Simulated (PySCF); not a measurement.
Species: C₅H₄F₂.
Numbering: `[CH:1]#[C:2]/[C:3](=[CH:4]/[F:5])[CH2:6][F:7]` (hydrogens: H8 on C1; H9 on C4; H10, H11 on C6)

The same species was optimised twice, with GFN2-xTB and with PBE0-D3(BJ)/def2-SVP (PySCF), and the same property calculations (PySCF, gas phase) were run on both structures.

```csv
coordinate,GFN2-xTB,PBE0-D3(BJ)/def2-SVP,change
C4–F5 (Å),1.340,1.323,-0.017
C1≡C2 (Å),1.200,1.213,+0.013
C3=C4 (Å),1.332,1.342,+0.010
C2–C3 (Å),1.414,1.425,+0.011
C6–F7 (Å),1.374,1.369,-0.005
C3–C6 (Å),1.507,1.503,-0.004
C1–C2–C3 (°),176.2,178.2,+2.0
C2–C3–C6 (°),116.8,118.5,+1.7
C4–C3–C6 (°),122.8,121.7,-1.1
C2–C3–C4 (°),120.4,119.7,-0.7
C3–C6–F7 (°),110.8,110.6,-0.2
C3–C4–F5 (°),122.2,122.1,-0.1
C2–C3–C6–F7 (°),58,59,+1
```

Rotational constants: A = 3260, B = 2131, C = 1350 MHz (GFN2-xTB) against A = 3186, B = 2146, C = 1345 MHz (PBE0-D3(BJ)/def2-SVP). Point groups within 0.08 Å: C1 and C1.

On the GFN2-xTB structure: lowest singlet, TDDFT (eV) 5.58 [PBE0/def2-SVPD]; lowest triplet, Tamm–Dancoff (eV) 3.46 [PBE0/def2-SVPD]; isotropic polarisability (au) 61.7 [PBE0/def2-SVPD]; HOMO (eV) -7.38 [PBE0/def2-SVPD]; LUMO (eV) -1.17 [PBE0/def2-SVPD]; dipole (D) 1.81 [PBE0/def2-SVPD].

**Question.** What do these properties become on the PBE0-D3(BJ)/def2-SVP structure?

**Answer.** 
| property | level | on GFN2-xTB | on PBE0-D3(BJ)/def2-SVP | change |
| --- | --- | --- | --- | --- |
| lowest singlet, TDDFT (eV) | PBE0/def2-SVPD | 5.58 | 5.49 | -0.09 |
| lowest triplet, Tamm–Dancoff (eV) | PBE0/def2-SVPD | 3.46 | 3.38 | -0.08 |
| isotropic polarisability (au) | PBE0/def2-SVPD | 61.7 | 62.5 | +0.8 |
| HOMO (eV) | PBE0/def2-SVPD | -7.38 | -7.29 | +0.09 |
| LUMO (eV) | PBE0/def2-SVPD | -1.17 | -1.18 | -0.01 |
| dipole (D) | PBE0/def2-SVPD | 1.81 | 1.83 | +0.02 |
| energy, GFN2-xTB geometry as zero (kcal/mol) | PBE0/def2-SVPD | 0.0 | -0.8 | -0.8 |

The heavy atoms differ by 0.032 Å rms after alignment. Among bonds between heavy atoms C4–F5 changes most (-0.017 Å). Changes are differences of the printed values. Neither structure is proved a minimum here.

Shape of the structure used: `[CH:1]#[C:2]/[C:3](=[CH:4]/[F:5])[CH2:6][F:7]`: C2–C3–C6–F7 59°.

Wall time of the runs with 11 atoms in the input: PBE0-D3(BJ)/def2-SVP geometry optimisation, 41 s; TDDFT PBE0/def2-SVPD (2 runs), 37 s to 1.9 min each. They ran on one thread of Arm Neoverse N1 or Arm Neoverse V1. The times give a sense of scale, and aren't a controlled comparison. The hosts were shared, so the times are rough.
